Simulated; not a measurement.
Trend from Ti to Rf: ionisation energy by Delta-SCF between NIST ground configurations, and size. Method: scalar-relativistic Kohn-Sham, PBE, spin-polarised, spherical densities, finite nucleus; open shells are filled with parallel spins first (spin-orbit coupling, left out, can overturn this in heavy ions); Fermi nuclear charge, rms radius of each element as measured or else 0.836 A^(1/3) + 0.57 fm; computed with a radial shooting solver on a logarithmic mesh with Libxc functionals.

| species | configuration | configuration of the ion | IE (eV) | NIST (eV) | kind | -e(HOMO) (eV) | outermost | <r> outermost (bohr) |
|---|---|---|---|---|---|---|---|---|
| Ti | [Ar] 3d2 4s2 | [Ar] 3d2 4s1 | 6.705 | 6.828 | exp. | 4.174 (4s) | 4s | 3.61 |
| Zr | [Kr] 4d2 5s2 | [Kr] 4d2 5s1 | 6.438 | 6.634 | exp. | 4.047 (5s) | 5s | 3.83 |
| Hf | [Xe] 4f14 5d2 6s2 | [Xe] 4f14 5d1 6s2 | 6.871 | 6.825 | exp. | 3.095 (5d) | 6s | 3.53 |
| Rf | [Rn] 5f14 6d2 7s2 | [Rn] 5f14 6d1 7s2 | 5.936 | 6.02 | theory | 2.505 (6d) | 7s | 3.33 |

Reference values: NIST Atomic Spectra Database (exp. = measured, semi-emp. = semi-empirical, theory = theoretical value adopted there). Open shells are spherical and high-spin; term and fine-structure splittings are not resolved. Spin-orbit splitting is averaged out at the scalar-relativistic level.

Time and hardware: 8 timed runs behind this took 0.17 to 0.41 s of wall time each (median 0.28 s), on one thread (processor not recorded).
